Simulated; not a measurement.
Someone proposes this structure and relaxes it. [Al(Me)Cl]+, multiplicity 1.

```xyz
6

Al     0.1179    -0.8991     0.7587
C     -0.0805     0.6310    -0.4807
H     -0.9178     1.2276    -0.2040
H     -0.2771     0.2158    -1.5196
H      0.7828     1.2192    -0.5451
Cl     0.3747    -2.3944     1.9907
```
Charge +1, spin multiplicity 1.

Task: Describe the outcome of relaxing it with PBE0/def2-TZVP, unrestricted as run.

Result: After 5 energy evaluations the energy has fallen by 4.04 kcal/mol and the intended bonds are there, in a shape that is linear. The end point (C3v): minimum.

Final distances Al1–C2 1.903 Å, Al1–Cl6 2.010 Å; angles at Al1 180°.

No other multiplicity that converged ends lower. At the end point <S²> = 0.00. Bonds are judged by distance (1.2 times the sum of covalent radii, 1.32 for bridging hydrogen, 1.5 where pieces are held stiffly; atoms across a flat four-ring of two O, N, S or halogen bridges, and doubly bridged s-block atoms, are not joined).
